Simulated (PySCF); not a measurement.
PySCF input for C2H7NOSi2, SMILES N[Si@]1(O)C=C[SiH2]1, PBE/def2-TZVP. Geometry optimised at B3LYP-D3(BJ)/def2-SVP. The structure was generated by enumeration; whether it is a known compound was not checked. The values are those of a single conformer.

```python
import numpy as np
from pyscf import gto, scf, dft, lo
from pyscf.data import radii
from pyscf.prop.polarizability import rks as pol

mol = gto.M(
    atom='''
    N     1.50935318    1.52426369   -0.49701837
    Si    0.67402289    0.12532888    0.03299810
    O     1.82054313   -0.67527142    0.95323876
    C    -0.23022148   -1.02631553   -1.17505234
    C    -1.53822395   -0.92503823   -0.81815201
    Si   -1.60008218    0.30474532    0.63085952
    H     1.04083305    2.35021796   -0.84799183
    H     2.50758722    1.52016913   -0.67749152
    H     1.63782658   -1.60831803    1.11445635
    H     0.11117493   -1.66452885   -2.00310821
    H    -2.34190972   -1.47346524   -1.32828248
    H    -2.37869835    1.55293462    0.34823117
    H    -2.13112812   -0.25760008    1.91262451
    ''',
    basis='def2-TZVP',
    charge=0,
    spin=0,
    max_memory=1600,
    verbose=4,
)
mf = dft.RKS(mol, xc='pbe').density_fit(auxbasis='def2-universal-jkfit')
mf.grids.level = 3
mf.conv_tol = 1e-10
mf.max_cycle = 100
mf.kernel()
mf.analyze()

# [left out here: the lines that compute and print the populations, bond orders, multipoles, ESP charges and polarizability]
```

It prints:

```
PySCF version 2.14.0

[INPUT] verbose = 4
[INPUT] num. atoms = 13
[INPUT] num. electrons = 62
[INPUT] charge = 0
[INPUT] spin (= nelec alpha-beta = 2S) = 0
[INPUT] symmetry False subgroup None
[INPUT] Mole.unit = angstrom
[INPUT] Symbol           X                Y                Z      unit          X                Y                Z       unit  Magmom
[INPUT]  1 N      1.509353180000   1.524263690000  -0.497018370000 AA    2.852264135441   2.880440915719  -0.939228598178 Bohr   0.0
[INPUT]  2 Si     0.674022890000   0.125328880000   0.032998100000 AA    1.273718663788   0.236837258698   0.062357371631 Bohr   0.0
[INPUT]  3 O      1.820543130000  -0.675271420000   0.953238760000 AA    3.440327913658  -1.276078043546   1.801360187720 Bohr   0.0
[INPUT]  4 C     -0.230221480000  -1.026315530000  -1.175052340000 AA   -0.435055545192  -1.939455269088  -2.220527104629 Bohr   0.0
[INPUT]  5 C     -1.538223950000  -0.925038230000  -0.818152010000 AA   -2.906821983747  -1.748068909452  -1.546083227162 Bohr   0.0
[INPUT]  6 Si    -1.600082180000   0.304745320000   0.630859520000 AA   -3.023717096997   0.575885192543   1.192151715875 Bohr   0.0
[INPUT]  7 H      1.040833050000   2.350217960000  -0.847991830000 AA    1.966889405896   4.441268277434  -1.602472314569 Bohr   0.0
[INPUT]  8 H      2.507587220000   1.520169130000  -0.677491520000 AA    4.738653079259   2.872703318718  -1.280273424515 Bohr   0.0
[INPUT]  9 H      1.637826580000  -1.608318030000   1.114456350000 AA    3.095043675733  -3.039280597900   2.106017279282 Bohr   0.0
[INPUT] 10 H      0.111174930000  -1.664528850000  -2.003108210000 AA    0.210090169618  -3.145503652937  -3.785325914768 Bohr   0.0
[INPUT] 11 H     -2.341909720000  -1.473465240000  -1.328282480000 AA   -4.425567979257  -2.784445757667  -2.510090103258 Bohr   0.0
[INPUT] 12 H     -2.378698350000   1.552934620000   0.348231170000 AA   -4.495088414455   2.934621121156   0.658061539337 Bohr   0.0
[INPUT] 13 H     -2.131128120000  -0.257600080000   1.912624510000 AA   -4.027248483159  -0.486793600866   3.614336503030 Bohr   0.0

nuclear repulsion = 357.057614382824
number of shells = 98
number of NR pGTOs = 366
number of NR cGTOs = 240
basis = def2-TZVP
ecp = {}


[settings echo left out]
init E= -789.356958443242
  HOMO = -0.281068947984712  LUMO = -0.12831517446412  gap/eV = 4.15664
cycle= 1 E= -788.77623512264  delta_E= 0.581  |g|= 1.03  |ddm|= 2.89
  HOMO = -0.0789638139172193  LUMO = 0.00465616626484672  gap/eV = 2.27542
cycle= 2 E= -787.906189857664  delta_E= 0.87  |g|= 2.23  |ddm|=    4
  HOMO = -0.195201145174136  LUMO = -0.0421752123669257  gap/eV = 4.16405
cycle= 3 E= -788.958325385929  delta_E= -1.05  |g|= 0.33  |ddm|= 3.47
  HOMO = -0.215083012527289  LUMO = -0.0735615478937248  gap/eV = 3.85100
cycle= 4 E= -788.9798617818  delta_E= -0.0215  |g|= 0.164  |ddm|= 0.414
  HOMO = -0.210244307613768  LUMO = -0.0616521247547525  gap/eV = 4.04340
cycle= 5 E= -788.985353938777  delta_E= -0.00549  |g|= 0.0658  |ddm|= 0.154
  HOMO = -0.208055246685163  LUMO = -0.0611867684536591  gap/eV = 3.99649
cycle= 6 E= -788.98628906837  delta_E= -0.000935  |g|= 0.0287  |ddm|= 0.0568
  HOMO = -0.208881723929921  LUMO = -0.0617167917009382  gap/eV = 4.00456
cycle= 7 E= -788.986517912966  delta_E= -0.000229  |g|= 0.00829  |ddm|= 0.0336
  HOMO = -0.208774829593229  LUMO = -0.0615503208378172  gap/eV = 4.00618
cycle= 8 E= -788.986537106402  delta_E= -1.92e-05  |g|= 0.00151  |ddm|= 0.00946
  HOMO = -0.20880124411865  LUMO = -0.0614569932280773  gap/eV = 4.00944
cycle= 9 E= -788.986537576963  delta_E= -4.71e-07  |g|= 0.000588  |ddm|= 0.00195
  HOMO = -0.208783799169777  LUMO = -0.0615136829032821  gap/eV = 4.00742
cycle= 10 E= -788.986537653998  delta_E= -7.7e-08  |g|= 0.000236  |ddm|= 0.000758
  HOMO = -0.208796153719622  LUMO = -0.0615047015075589  gap/eV = 4.00800
cycle= 11 E= -788.986537666321  delta_E= -1.23e-08  |g|= 7.38e-05  |ddm|= 0.000258
  HOMO = -0.208793731927506  LUMO = -0.0615019872543883  gap/eV = 4.00801
cycle= 12 E= -788.986537667469  delta_E= -1.15e-09  |g|= 1.25e-05  |ddm|= 7.56e-05
  HOMO = -0.208792148664097  LUMO = -0.0615008940061159  gap/eV = 4.00800
cycle= 13 E= -788.98653766749  delta_E= -2.11e-11  |g|= 9.1e-06  |ddm|= 2.36e-05
  HOMO = -0.20879413290527  LUMO = -0.0615028950839474  gap/eV = 4.00800
Extra cycle  E= -788.986537667454  delta_E= 3.64e-11  |g|= 1.45e-05  |ddm|= 2.56e-05
converged SCF energy = -788.986537667454
**** SCF Summaries ****
Total Energy =                        -788.986537667453831
Nuclear Repulsion Energy =             357.057614382823886
One-electron Energy =                -1799.245686365753500
Two-electron Energy =                  653.201534315475897
Two-electron Coulomb Energy =          723.519360110985531
DFT Exchange-Correlation Energy =      -70.317825795509663
HOMO-LUMO gap [eV] =                     4.007998729719636
**** MO energy ****
MO #1   energy= -65.415958850053   occ= 2
MO #2   energy= -65.3833969467112  occ= 2
[...]
pop of  2 O 4py           0.00031
pop of  2 O 4pz           0.00039
pop of  2 O 3dxy          0.00269
pop of  2 O 3dyz          0.00096
pop of  2 O 3dz^2         0.00214
pop of  2 O 3dxz          0.00296
pop of  2 O 3dx2-y2       0.00282
pop of  2 O 4dxy          0.00031
pop of  2 O 4dyz          0.00014
pop of  2 O 4dz^2         0.00027
pop of  2 O 4dxz          0.00040
pop of  2 O 4dx2-y2       0.00019
pop of  2 O 4f-3          0.00026
pop of  2 O 4f-2          0.00015
pop of  2 O 4f-1          0.00024
pop of  2 O 4f+0          0.00011
pop of  2 O 4f+1          0.00007
pop of  2 O 4f+2          0.00016
pop of  2 O 4f+3          0.00009
pop of  3 C 1s            1.99986
pop of  3 C 2s            1.11472
pop of  3 C 3s            0.00366
pop of  3 C 4s            0.00230
pop of  3 C 5s            0.00034
pop of  3 C 2px           1.12019
pop of  3 C 2py           1.03748
pop of  3 C 2pz           1.06542
pop of  3 C 3px           0.00314
pop of  3 C 3py           0.00287
pop of  3 C 3pz           0.00296
pop of  3 C 4px           0.00135
pop of  3 C 4py           0.00084
pop of  3 C 4pz           0.00065
pop of  3 C 3dxy          0.00092
pop of  3 C 3dyz          0.00220
pop of  3 C 3dz^2         0.00087
pop of  3 C 3dxz          0.00133
pop of  3 C 3dx2-y2       0.00116
pop of  3 C 4dxy          0.00022
pop of  3 C 4dyz          0.00043
pop of  3 C 4dz^2         0.00025
pop of  3 C 4dxz          0.00026
pop of  3 C 4dx2-y2       0.00029
pop of  3 C 4f-3          0.00009
pop of  3 C 4f-2          0.00055
pop of  3 C 4f-1          0.00057
pop of  3 C 4f+0          0.00028
pop of  3 C 4f+1          0.00024
pop of  3 C 4f+2          0.00030
pop of  3 C 4f+3          0.00035
pop of  4 C 1s            1.99986
pop of  4 C 2s            1.08458
pop of  4 C 3s            0.00274
pop of  4 C 4s            0.00124
pop of  4 C 5s            0.00014
pop of  4 C 2px           1.08403
pop of  4 C 2py           1.03146
pop of  4 C 2pz           1.07063
pop of  4 C 3px           0.00277
pop of  4 C 3py           0.00257
pop of  4 C 3pz           0.00258
pop of  4 C 4px           0.00102
pop of  4 C 4py           0.00034
pop of  4 C 4pz           0.00039
pop of  4 C 3dxy          0.00093
pop of  4 C 3dyz          0.00189
pop of  4 C 3dz^2         0.00044
pop of  4 C 3dxz          0.00083
pop of  4 C 3dx2-y2       0.00135
pop of  4 C 4dxy          0.00023
pop of  4 C 4dyz          0.00036
pop of  4 C 4dz^2         0.00020
pop of  4 C 4dxz          0.00028
pop of  4 C 4dx2-y2       0.00016
pop of  4 C 4f-3          0.00031
pop of  4 C 4f-2          0.00044
pop of  4 C 4f-1          0.00038
pop of  4 C 4f+0          0.00028
pop of  4 C 4f+1          0.00013
pop of  4 C 4f+2          0.00044
pop of  4 C 4f+3          0.00029
pop of  5 Si 1s           1.99998
pop of  5 Si 2s           1.99956
pop of  5 Si 3s           1.14793
pop of  5 Si 4s           0.00308
pop of  5 Si 5s           0.00033
pop of  5 Si 2px          1.99978
pop of  5 Si 2py          1.99978
pop of  5 Si 2pz          1.99978
pop of  5 Si 3px          0.96478
pop of  5 Si 3py          0.81076
pop of  5 Si 3pz          0.78934
pop of  5 Si 4px          0.00496
pop of  5 Si 4py          0.00597
pop of  5 Si 4pz          0.00601
pop of  5 Si 5px          0.00035
pop of  5 Si 5py          0.00058
pop of  5 Si 5pz          0.00064
pop of  5 Si 6px          0.00004
pop of  5 Si 6py          0.00009
pop of  5 Si 6pz          0.00009
pop of  5 Si 3dxy         0.00339
pop of  5 Si 3dyz         0.00589
pop of  5 Si 3dz^2        0.00800
pop of  5 Si 3dxz         0.00235
pop of  5 Si 3dx2-y2      0.00756
pop of  5 Si 4dxy         0.00190
pop of  5 Si 4dyz         0.00115
pop of  5 Si 4dz^2        0.00151
pop of  5 Si 4dxz         0.00118
pop of  5 Si 4dx2-y2      0.00058
pop of  5 Si 4f-3         0.00020
pop of  5 Si 4f-2         0.00025
pop of  5 Si 4f-1         0.00054
pop of  5 Si 4f+0         0.00032
pop of  5 Si 4f+1         0.00074
pop of  5 Si 4f+2         0.00027
pop of  5 Si 4f+3         0.00094
pop of  6 H 1s            0.74401
pop of  6 H 2s            0.00507
pop of  6 H 3s            0.00411
pop of  6 H 2px           0.00021
pop of  6 H 2py           0.00066
pop of  6 H 2pz           0.00138
pop of  7 H 1s            0.74490
pop of  7 H 2s            0.00576
pop of  7 H 3s            0.00416
pop of  7 H 2px           0.00054
pop of  7 H 2py           0.00035
pop of  7 H 2pz           0.00135
pop of  8 H 1s            0.63514
pop of  8 H 2s            0.00668
pop of  8 H 3s            0.00601
pop of  8 H 2px           0.00149
pop of  8 H 2py           0.00071
pop of  8 H 2pz           0.00150
pop of  9 H 1s            0.87517
pop of  9 H 2s            0.00438
pop of  9 H 3s            0.00265
pop of  9 H 2px           0.00015
pop of  9 H 2py           0.00033
pop of  9 H 2pz           0.00047
pop of  10 H 1s           0.87204
pop of  10 H 2s           0.00444
pop of  10 H 3s           0.00272
pop of  10 H 2px          0.00041
pop of  10 H 2py          0.00028
pop of  10 H 2pz          0.00027
pop of  11 H 1s           1.06998
pop of  11 H 2s           0.00293
pop of  11 H 3s           0.00072
pop of  11 H 2px          0.00084
pop of  11 H 2py          0.00198
pop of  11 H 2pz          0.00017
pop of  12 H 1s           1.06747
pop of  12 H 2s           0.00298
pop of  12 H 3s           0.00067
pop of  12 H 2px          0.00040
pop of  12 H 2py          0.00050
pop of  12 H 2pz          0.00210
 [note: PySCF takes these on meta-Lowdin orbitals]
 ** Mulliken atomic charges  **
charge of    0N =     -0.71698
charge of    1Si =      0.94781
charge of    2O =     -0.72278
charge of    3C =     -0.36608
charge of    4C =     -0.29327
charge of    5Si =      0.22941
charge of    6H =      0.24455
charge of    7H =      0.24293
charge of    8H =      0.34846
charge of    9H =      0.11685
charge of   10H =      0.11985
charge of   11H =     -0.07662
charge of   12H =     -0.07412
Dipole moment(X, Y, Z, Debye):  0.33533, -0.43972, -1.25420
Mulliken charges [-0.5786  0.5385 -0.4834 -0.2498 -0.1397 -0.0064  0.2286  0.2288  0.3049
  0.1023  0.109  -0.0287 -0.0255] spin [0. 0. 0. 0. 0. 0. 0. 0. 0. 0. 0. 0. 0.]
lowdin charges [-0.2244 -0.0327 -0.1007 -0.2447 -0.2643  0.1932  0.1588  0.1593  0.1757
  0.1201  0.122  -0.0313 -0.0308] spin [0. 0. 0. 0. 0. 0. 0. 0. 0. 0. 0. 0. 0.]
meta_lowdin charges [-0.717   0.9478 -0.7228 -0.3661 -0.2933  0.2294  0.2446  0.2429  0.3485
  0.1169  0.1199 -0.0766 -0.0741] spin [0. 0. 0. 0. 0. 0. 0. 0. 0. 0. 0. 0. 0.]
IAO charges [-0.8419  1.0949 -0.7691 -0.4474 -0.3711  0.3254  0.2781  0.276   0.3662
  0.1449  0.1478 -0.1034 -0.1004] spin [0. 0. 0. 0. 0. 0. 0. 0. 0. 0. 0. 0. 0.]
bond order N1-Si2: Mayer 1.209, Wiberg (Lowdin) 1.549
bond order Si2-O3: Mayer 1.203, Wiberg (Lowdin) 1.639
bond order Si2-C4: Mayer 0.869, Wiberg (Lowdin) 1.040
bond order Si2-C5: Mayer 0.084, Wiberg (Lowdin) 0.398
bond order C4-C5: Mayer 1.807, Wiberg (Lowdin) 2.039
bond order Si2-Si6: Mayer 0.881, Wiberg (Lowdin) 0.963
bond order C4-Si6: Mayer 0.103, Wiberg (Lowdin) 0.391
bond order C5-Si6: Mayer 0.965, Wiberg (Lowdin) 1.129
bond order N1-H7: Mayer 0.917, Wiberg (Lowdin) 0.955
bond order N1-H8: Mayer 0.909, Wiberg (Lowdin) 0.949
bond order Si2-H9: Mayer 0.030, Wiberg (Lowdin) 0.106
bond order O3-H9: Mayer 0.883, Wiberg (Lowdin) 1.020
bond order C4-H10: Mayer 0.920, Wiberg (Lowdin) 0.867
bond order C5-H10: Mayer -0.003, Wiberg (Lowdin) 0.107
bond order C4-H11: Mayer 0.005, Wiberg (Lowdin) 0.106
bond order C5-H11: Mayer 0.918, Wiberg (Lowdin) 0.867
bond order Si6-H12: Mayer 0.915, Wiberg (Lowdin) 0.933
bond order Si6-H13: Mayer 0.921, Wiberg (Lowdin) 0.936
dipole / D [ 0.3353 -0.4397 -1.2542] traceless quadrupole (Buckingham) / D A [[-3.1486  1.3822 -2.432 ]
 [ 1.3822  6.5823 -3.5368]
 [-2.432  -3.5368 -3.4337]]
ESP charges [-1.0841  0.8065 -0.6244 -0.4445 -0.0818 -0.054   0.4071  0.4377  0.3879
  0.1731  0.1225 -0.012  -0.0341]
Isotropic polarizability 88.0753490589
Polarizability anisotropy 24.4311239883
 [note: both in bohr^3. PySCF takes this anisotropy from the diagonal elements alone, so it depends on the axes; the off-diagonal elements (xy 1.43, xz -7.06, yz 6.79) make the rotationally invariant anisotropy larger]
```

Self-consistency was reached.
